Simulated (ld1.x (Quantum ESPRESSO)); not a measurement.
## Ge PAW: all-electron and pseudo phase curves

```
Element                 : Ge (Z = 32)
Generator               : ld1.x (Quantum ESPRESSO) 7.5
Type                    : PAW
Functional              : LDA (PZ)
Relativity              : scalar-relativistic
Frozen core             : [Ar] 3d10
Valence charge          : 4
Reference configuration : 4s1 4p3
Partial waves           : 4s (bound): rcut 1.35, rcutus 1.55 bohr; 4s channel at -0.45 Ry: rcut 1.35, rcutus 1.55 bohr; 4p (bound): rcut 1.35, rcutus 1.65 bohr; 4p channel at 1.3 Ry: rcut 1.35, rcutus 1.65 bohr; 4d channel at 0.05 Ry: rc 1.45 bohr
Local potential         : the d channel
Core correction         : a·sin(br)/r model core, default radius (ld1.x builds one for every PAW set, though the input has nlcc=.false.)
Augmentation charge     : PSQ, inside the norm-conserving radii
```

The phase is arctan(r·u′/u) with u = r·R(r), unwrapped; energies in Ry, scanned from -3 to 5 Ry. A pole is an energy at which the radial function vanishes at the test radius. The pseudo phase is shifted by a multiple of π to meet the all-electron one at the reference energy, and phase errors are pseudo minus all-electron; the curves can meet again beyond the range given. Levels narrower than the energy grid can be missing from the lists of poles.

```
channel  radius (bohr)  reference energy (Ry)  poles, all-electron  poles, pseudo  unbroken range about the reference energy with phases within 0.05 rad  phase error 1 Ry above the reference energy (rad)
      s           1.80                  -0.95                 3.50           3.46                                                        the whole range                                             -0.000
      p           1.80                  -0.35                 none           none                                                        the whole range                                             +0.000
      d           1.80                   0.05                -2.10           0.21                                                            -0.9 to 0.2                                             -3.026
```

Note: ghost state, extra bound levels that the all-electron valence spectrum of the same l lacks: p at -226.5 eV (s not tested). A true bound ghost makes a file unfit for plane-wave use. Its overlap operator is not positive definite in a basis up to 400 Ry (lowest eigenvalue s -0.96), so the file is unfit for use: the generalised eigenproblem breaks down once the basis is large enough, and its test numbers describe a broken file.

Phases in the s channel:

```csv
E (Ry),all-electron,pseudo
-3.00,1.050,1.050
-2.52,0.943,0.943
-2.04,0.771,0.771
-1.56,0.473,0.473
-1.08,-0.017,-0.017
-0.60,-0.567,-0.567
-0.12,-0.945,-0.945
0.36,-1.163,-1.163
0.84,-1.295,-1.295
1.32,-1.381,-1.382
1.80,-1.443,-1.443
2.28,-1.489,-1.490
2.76,-1.526,-1.527
3.24,-1.556,-1.558
3.72,-1.583,-1.585
4.20,-1.607,-1.610
4.68,-1.629,-1.634
```

Time and hardware: the run behind this took 1.2 s of wall time on one thread (processor not recorded).
